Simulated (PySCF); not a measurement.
## Bond energies at r²SCAN/def2-SVP beside a composite method

PySCF, lowest determinants of a PBE0 search. The composite is CCSD(T) extrapolated to the basis-set limit from two correlation-consistent sets, with core-valence (CV) and scalar-relativistic (SR) terms as its label shows; it has no spin–orbit coupling and nothing beyond (T).

```json
{"species": "CsNa", "state (unpaired electrons)": "singlet (closed shell)", "De r²SCAN (eV)": "0.49", "De composite (eV)": "0.60", "composite": "CCSD(T)/CBS(DT)", "dissociates to": "Cs + Na"}
{"species": "InO⁺", "state (unpaired electrons)": "triplet (π ↑↑)", "De r²SCAN (eV)": "0.36", "De composite (eV)": "0.19", "composite": "CCSD(T)/CBS(DT)", "dissociates to": "In⁺ + O"}
{"species": "CH", "state (unpaired electrons)": "doublet (π ↑)", "De r²SCAN (eV)": "3.49", "De composite (eV)": "3.65", "composite": "CCSD(T)/CBS(TQ)+CV+SR", "dissociates to": "H + C"}
{"species": "TeO", "state (unpaired electrons)": "triplet (π ↑↑)", "De r²SCAN (eV)": "3.91", "De composite (eV)": "4.06", "composite": "CCSD(T)/CBS(TQ)", "dissociates to": "Te + O"}
{"species": "AtN", "state (unpaired electrons)": "triplet (π ↑↑)", "De r²SCAN (eV)": "1.66", "De composite (eV)": "1.65", "composite": "CCSD(T)/CBS(TQ)+CV", "dissociates to": "At + N"}
{"species": "HgF", "state (unpaired electrons)": "doublet (σ ↑)", "De r²SCAN (eV)": "1.46", "De composite (eV)": "1.36", "composite": "CCSD(T)/CBS(DT)", "dissociates to": "Hg + F"}
{"species": "SbI", "state (unpaired electrons)": "triplet (π ↑↑)", "De r²SCAN (eV)": "2.38", "De composite (eV)": "2.20", "composite": "CCSD(T)/CBS(DT)", "dissociates to": "Sb + I"}
{"species": "Cs2", "state (unpaired electrons)": "singlet (closed shell)", "De r²SCAN (eV)": "0.27", "De composite (eV)": "0.44", "composite": "CCSD(T)/CBS(DT)", "dissociates to": "Cs + Cs"}
```

Task: Does r²SCAN bind more or less than the composite, by how much on average, and where is the difference largest?

Result: r²SCAN/def2-SVP binds about as much on average, method and basis taken together: the mean signed difference is -0.02 eV and the mean absolute one 0.13 eV; it is largest for SbI (+0.18 eV).

The molecules are drawn from runs that passed checks on state, spin purity and fit, so the hardest cases are missing and the errors look smaller than over all diatomics.

Correlated steps freeze the inner cores (1 to 46 orbitals); shallow outer-core shells are correlated. Closed-shell solutions of metal pairs were not tested for spin polarisation, which can lower them a little. Weak bonds: Cs2, CsNa, InO⁺. Basis-set superposition, not corrected here, can be much of De in a small basis, most of all at correlated wavefunction levels. Functionals without a dispersion term scatter widely for such bonds, and LDA overbinds them. Spin–orbit coupling is left out, which matters for elements this heavy, above all for dissociation energies. For an ion De counts to the pair picked by the measured ionisation energies or electron affinities, which need not be the lowest pair at this level. Where the molecule has an RHF reference, its open-shell atoms are computed with UHF. The CCSD T1 diagnostic is raised in AtN, HgF, TeO, a sign that a single reference may not be enough there. States were picked by a PBE0 search and need not be the measured ground states.
